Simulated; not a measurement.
## Reading a saddle point

A first-order saddle point of SiNH₇O₂, singlet, PBE0-D4/def2-TZVP, with one imaginary mode of 973i cm⁻¹:

```xyz
11
angstrom
Si -0.5527 -0.5989 0.0841
O 1.4315 -0.0272 0.4256
H 0.0281 -1.7289 -0.6915
H -2.0162 -0.7304 -0.2278
O -0.7009 -0.5117 1.7178
H 0.8719 0.8296 -0.3751
N -0.2305 1.0084 -0.8135
H 2.0924 -0.6111 0.0491
H 0.1658 -0.3881 2.1190
H -0.3304 0.9578 -1.8199
H -0.7590 1.8005 -0.4679
```

Program: an electronic-structure code. Basis: def2-TZVPP and def2-QZVPP. Cores are frozen in the correlated methods. Extrapolation: Hartree–Fock as exp(−7.88 √X), correlation as X^−2.97.

**Question.** Which contacts change along the imaginary mode, and what lies on either side? (Judge from chemistry; the calculation decides.)

**Answer.** By the calculation: The step is SiH₄O₂ ([OH][SiH2][OH]) + NH₃ → SiNH₅O ([NH2][SiH2][OH]) + H₂O, with the molecules in contact on both sides. Shortening one way: Si1–N7, O2–H6; lengthening the same way: Si1–O2, H6–N7.
| pair | one side (Å) | saddle (Å) | other side (Å) |
| --- | --- | --- | --- |
| Si1–N7 | 2.13 | 1.87 | 1.74 |
| O2–H6 | 2.62 | 1.30 | 0.98 |
| Si1–O2 | 1.67 | 2.09 | 3.34 |
| H6–N7 | 1.01 | 1.20 | 2.01 |

**Question.** Which side is lower, and how far does the saddle lie above each? (Judge from chemistry; the value comes from the calculation.)

**Answer.** Computed: The side with Si1–O2, H6–N7 short is lower by 0.269 eV; the saddle lies 1.439 eV above it and 1.170 eV above the other (CCSD(T) at an estimated basis limit (MP2 extrapolated from triple and quadruple zeta, plus CCSD(T) − MP2 in triple zeta); electronic energies).

No T1 diagnostic of these runs exceeds 0.012.

Labels in which every atom is bracketed show which atoms are joined, not bond orders.

For scale, one of the runs: CCSD(T)/def2-TZVPP, 233 basis functions, launched by `dft run in.yaml --threads 4 --pin off --events-out ev --progress --plain --max-ram 9574MiB`. Time: 88 s of wall clock on 4 CPU threads of an Arm Neoverse V2; the host was shared. Peak host memory: 4.2 GiB.
